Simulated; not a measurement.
Reactions of `O=C[SiH]([SiH3])[SiH3]`.

Computed with an electronic-structure code on PBE0-D4/def2-TZVP structures; ΔE is electronic, products minus reactants. CCSD(T)/CBS adds triple-zeta CCSD(T) − MP2 to the extrapolated MP2 energy (def2 sets, frozen cores). This one scheme is used for every species. DFT in def2-TZVPP. For Ge outer-core shells are correlated without core-valence functions, which leaves a few kJ/mol of doubt a bond. Scalar relativity is left out up to krypton. One conformer a species, not always the lowest.

```
                                                                                         reaction  CCSD(T)/CBS(def2) (kJ/mol)
                           `O=C[SiH]([SiH3])[SiH3]` + `OBCl` → `OB([SiH3])Cl` + `O=C[SiH2][SiH3]`                           ?
                                  `O=C[SiH]([SiH3])[SiH3]` + NH₃ → `N[SiH]([SiH3])[SiH3]` + `C=O`                           ?
                                   `O=C[SiH]([SiH3])[SiH3]` + H₂O → `O=CO` + `[SiH3][SiH2][SiH3]`                         -48
                         `O=C[SiH]([SiH3])[SiH3]` + `CC(C)S` → `CC(C)S[SiH3]` + `O=C[SiH2][SiH3]`                         -44
`O=C[SiH]([SiH3])[SiH3]` + `[CH3][GeH]([F])[F]` → `[CH3][Ge]([F])([F])[SiH3]` + `O=C[SiH2][SiH3]`                          -2
                                   `O=C[SiH]([SiH3])[SiH3]` + NH₃ → `NC=O` + `[SiH3][SiH2][SiH3]`                         -53
                     `O=C[SiH]([SiH3])[SiH3]` + `OB(Cl)Cl` → `[SiH3]OB(Cl)Cl` + `O=C[SiH2][SiH3]`                           ?
            `O=C[SiH]([SiH3])[SiH3]` + `[NH2][Ge][OH]` → `[NH2][Ge][O][SiH3]` + `O=C[SiH2][SiH3]`                         -94
                               `O=C[SiH]([SiH3])[SiH3]` + `CCN` → `CCN[SiH3]` + `O=C[SiH2][SiH3]`                         -33
```

(1) Fill in the missing values. (An estimate is asked.)

Largest T1 diagnostic: 0.016, for `O=CO`.

Results:

(1) Computed: `O=C[SiH]([SiH3])[SiH3]` + `OBCl` → `OB([SiH3])Cl` + `O=C[SiH2][SiH3]`: +31.4 kJ/mol; `O=C[SiH]([SiH3])[SiH3]` + NH₃ → `N[SiH]([SiH3])[SiH3]` + `C=O`: -45.7 kJ/mol; `O=C[SiH]([SiH3])[SiH3]` + `OB(Cl)Cl` → `[SiH3]OB(Cl)Cl` + `O=C[SiH2][SiH3]`: -76.7 kJ/mol.

Wall times of runs on species here (3 to 15 atoms): PBE0-D4/def2-TZVPP single point (21 runs), 0.2 to 10 s each on 2 to 4 threads, plus one NVIDIA H100 GPU for one of the runs; PBE0-D4/def2-TZVP relaxation (21 runs), 0.8 s to 1.7 min each on 2 to 4 threads, plus one NVIDIA H100 GPU for 2 of the runs; CCSD(T)/def2-TZVPP single point (21 runs), 0.3 s to 4.7 min each on 2 to 4 threads, plus one NVIDIA H100 GPU for 3 of the runs; PBE0-D4/def2-TZVP vibrational analysis (18 runs), 0.8 s to 5 min each on 2 to 4 threads. They ran on various AMD EPYC, Arm Neoverse and Intel Xeon processors (where recorded). Some hosts and some GPUs were shared, and the program was a development build.
